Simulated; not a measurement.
`C[N](C)[Zn][Br]` + HBr → `[Br][Zn][Br]` + `CNC`  (ligand exchange at a Zn–N bond)

Calculated with an electronic-structure code (gas phase, PBE0-D4/def2-TZVP geometries, no zero-point term in ΔE). CCSD(T)/CBS is the MP2 limit (def2-TZVPP, def2-QZVPP) plus CCSD(T) − MP2 in def2-TZVPP, frozen cores. Functionals use def2-TZVPP. For Br outer-core shells are correlated without core-valence functions, which leaves a few kJ/mol of doubt a bond. Scalar relativity is left out up to krypton. Each species was taken in one conformer, which may not be the lowest.

`C[N](C)[Zn][Br]`:

```xyz
11

C    -0.660   -1.128   -0.338
N    -0.023    0.139   -0.100
C     0.830    0.124    1.058
Zn   -0.269    1.591   -1.140
Br   -0.572    3.386   -2.426
H    -1.303   -1.095   -1.221
H    -1.289   -1.435    0.513
H     0.077   -1.931   -0.500
H     0.270   -0.125    1.974
H     1.636   -0.621    0.961
H     1.303    1.095    1.221
```

HBr:

Cartesian coordinates in Å:
```
Br 0.341 0.619 -0.069
H -0.341 -0.619 0.069
```

`[Br][Zn][Br]`:

```xyz
3

Br   -1.977   -0.991   -0.243
Zn    0.001   -0.001    0.001
Br    1.976    0.993    0.243
```

`CNC`:

Z-matrix (Å, degrees):
```
C
N 1 1.445
H 1 1.094 2 109.4
H 1 1.092 2 110.0 3 117.9
H 1 1.104 2 114.0 3 -120.2
C 2 1.445 1 112.8 3 65.3
H 2 1.011 1 109.8 3 -171.9
H 6 1.104 2 114.0 1 54.9
H 6 1.094 2 109.4 1 -65.3
H 6 1.092 2 110.0 1 176.8
```

```json
{"level": "revPBE-D4", "ΔE (kJ/mol)": "-131.9"}
{"level": "CCSD(T)/def2-SVP", "ΔE (kJ/mol)": "-139.2"}
```

(1) What does CCSD(T)/CBS give? (Best estimate.)

(2) What do rigid-rotor, harmonic-oscillator terms from PBE0-D4/def2-TZVP frequencies (298.15 K, 1 bar) make of the CCSD(T)/CBS value? (Best estimate.)

Largest T1 diagnostic among the species: 0.013.

## Answers

(1) The calculation gave: -144.8 kJ/mol. The listed levels differ from it by 12.9, 5.6 kJ/mol.

(2) Computed: ΔZPE = +16.3 kJ/mol, ΔH = -131.4 kJ/mol, ΔS = -6 J/(mol·K), ΔG = -129.5 kJ/mol.

The D4 term adds +5.0 kJ/mol with B3LYP and +2.9 kJ/mol with PBE0; it sums over pairs of atoms, weighted by their polarisabilities, and B3LYP, whose exchange is more repulsive, gets the larger term. At CCSD(T), def2-SVP lies +5.5 kJ/mol from the extrapolated value and def2-TZVPP +11.4 kJ/mol. From PBE to PBE0 (25 % exact exchange), in def2-TZVPP and without D4, ΔE moves by −12.4 kJ/mol.

B3LYP here is the variant with VWN-RPA as its local correlation; programs differ in this.

Wall-clock times of runs on species here (2 to 11 atoms): CCSD(T)/def2-SVP single point (2 runs), 0.45 to 1.4 s each on 2 threads; PBE-D4/def2-TZVPP single point (4 runs), 0.55 to 7.5 s each on 2 threads, plus one NVIDIA H100 GPU for one of the runs; PBE0-D4/def2-TZVPP single point (4 runs), 0.5 to 9 s each on 2 threads, plus one NVIDIA H100 GPU for one of the runs; MP2/def2-QZVPP single point, 12 s on 2 threads; CCSD(T)/def2-TZVPP single point (2 runs), 0.89 to 26 s each on 2 threads; PBE0-D4/def2-TZVP vibrational analysis (4 runs), 3.5 s to 6.3 min each on 2 threads, plus one NVIDIA H100 GPU for one of the runs. The processor was AMD EPYC 7R13 (where recorded). Some hosts and some GPUs were shared, and the program was a development build.
